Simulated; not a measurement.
A geometry optimisation was started from the structure below. [SnCl3]+ (intended: SMILES [Cl][Sn+]([Cl])[Cl]), positions of Sn1 and Cl4 exchanged; pre-relaxed with B3LYP (VWN5)/def2-TZVP with def2 ECPs. The geometry shown is the pre-relaxed one.

```xyz
4

Sn    -0.2394     0.9254    -1.2898
Cl     2.0138     0.5764    -1.6480
Cl    -1.8035    -0.7907     1.8862
Cl     0.0292    -0.7111     1.0516
```
Charge +1, spin multiplicity 1.

Question: Where does a relaxation with frozen-core MP2/def2-TZVP with def2 ECPs, restricted as run take it?

Answer: After 8 energy evaluations the energy has fallen by 0.69 kcal/mol and it keeps the bonding that the shown geometry already has, which is not the intended one. The end point (Cs): minimum.

Final geometry:
```xyz
4

Sn    -0.2610     0.8604    -1.1841
Cl     1.9512     0.5900    -1.6439
Cl    -1.7860    -0.7004     1.7444
Cl     0.0958    -0.7500     1.0836
```

Another start of this set ends 31.4 kcal/mol lower at this level (the intended structure, SMILES [Cl][Sn+]([Cl])[Cl]; D3h). Bonds are judged by distance (1.2 times the sum of covalent radii, 1.32 for bridging hydrogen, 1.5 where pieces are held stiffly; atoms across a flat four-ring of two O, N, S or halogen bridges, and doubly bridged s-block atoms, are not joined).
